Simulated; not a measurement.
Computed with an electronic-structure code on PBE0-D4/def2-TZVP structures; ΔE is electronic, products minus reactants. CBS: MP2 limit from def2 TZ/QZ plus the TZ coupled-cluster correction, frozen cores. This one scheme is used for every species. Double bonds are as drawn, so ΔE can hold a change between cis and trans. Functionals use def2-TZVPP. For Br outer-core shells are correlated without core-valence functions, which leaves a few kJ/mol of doubt a bond. Scalar relativity is left out up to krypton.

Reaction (formal exchange of groups at a C–C bond): `C/C=C(\C)Br` + `[AlH3]` → `C/C(Br)=[CH]\[AlH2]` + CH₄

`C/C=C(\C)Br`:

```xyz
12

C    -0.757   -0.620    1.351
C    -0.902    0.382    0.256
C    -0.029    0.612   -0.716
C     1.282   -0.040   -0.971
Br   -0.448    1.956   -2.004
H    -1.586   -1.334    1.327
H     0.173   -1.184    1.296
H    -0.795   -0.127    2.327
H    -1.814    0.971    0.268
H     2.088    0.698   -0.956
H     1.293   -0.510   -1.957
H     1.497   -0.803   -0.222
```

`[AlH3]`:

Z-matrix (Å, degrees):
```
Al
H 1 1.586
H 1 1.586 2 120.0
H 1 1.586 2 120.0 3 -179.9
```

`C/C(Br)=[CH]\[AlH2]`:

```xyz
11

C     1.256    0.814    0.254
C     0.664   -0.531    0.481
Br    1.873   -1.686    1.424
C    -0.537   -0.982    0.120
Al   -1.877    0.042   -0.833
H     2.178    0.732   -0.327
H     0.555    1.459   -0.279
H     1.519    1.282    1.206
H    -0.769   -2.010    0.390
H    -1.611    1.548   -1.257
H    -3.251   -0.668   -1.179
```

CH₄:

Cartesian coordinates in Å:
```
C 0.000 0.000 0.000
H -0.077 1.063 -0.225
H -0.955 -0.361 0.381
H 0.774 -0.157 0.751
H 0.259 -0.546 -0.907
```

| species | PBE-D4 energy (Eh) |
| --- | --- |
| `C/C=C(\C)Br` | -2730.24177 |
| `[AlH3]` | -244.05211 |
| `C/C(Br)=[CH]\[AlH2]` | -2933.85417 |
| CH₄ | -40.46517 |

(1) Work out ΔE.

Largest T1 diagnostic among the species: 0.010.

Answers

(1) ΔE = (-2933.85417) + (-40.46517) − (-2730.24177) − (-244.05211) = -0.02546 Eh = -66.8 kJ/mol. CCSD(T)/CBS gives -63.7 kJ/mol.

In def2-TZVPP, CCSD(T) changes the Hartree–Fock value by −7.8 kJ/mol (the triples alone add −2.6 kJ/mol) and MP2 changes it by −11.8 kJ/mol. From PBE to PBE0 (25 % exact exchange), in def2-TZVPP and without D4, ΔE moves by +3.8 kJ/mol.

Wall-clock times of runs on species here (4 to 12 atoms): PBE-D4/def2-TZVPP single point (4 runs), 0.3 to 3.3 s each on 2 to 4 threads; PBE0-D4/def2-TZVPP single point (4 runs), 0.25 to 4.1 s each on 2 to 4 threads; PBE0-D4/def2-TZVP vibrational analysis (2 runs), 1.7 to 6 s each on 2 threads; PBE0-D4/def2-TZVP relaxation (4 runs), 0.85 to 45 s each on 2 to 4 threads; CCSD(T)/def2-TZVPP single point (4 runs), 0.55 s to 6.3 min each on 2 to 4 threads. The processor was Arm Neoverse V1 (where recorded). Some hosts were shared, so the times are rough. The program was a development build.
